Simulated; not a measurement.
Input:

Input:
```yaml
crystal:
  periodic: [false, false, false]
  atoms:
    - {symbol: W, position_ang: [-0.00000000, -0.00000000, -0.02254460]}
    - {symbol: H, position_ang: [0.00000000, 0.00000000, 1.66830005]}
basis:
  gaussian:
    orbitals: def2-TZVP
hamiltonian:
  xc: {name: SVWN5}
magnetization: {spin_polarized: true, initial_magnetization: 3}
relax: {f_tol: 0.003, max_steps: 100}
```

Q: Which total energy does the run end on?

A: -67.35929 Eh (SVWN5/def2-TZVP). The basis has 46 functions. This is WH in the quartet state set by the input; the molecule's ground state is a sextet, which was not run here.

The determinant is spin-contaminated: <S^2> is 4.26 against 3.75 for a pure state.
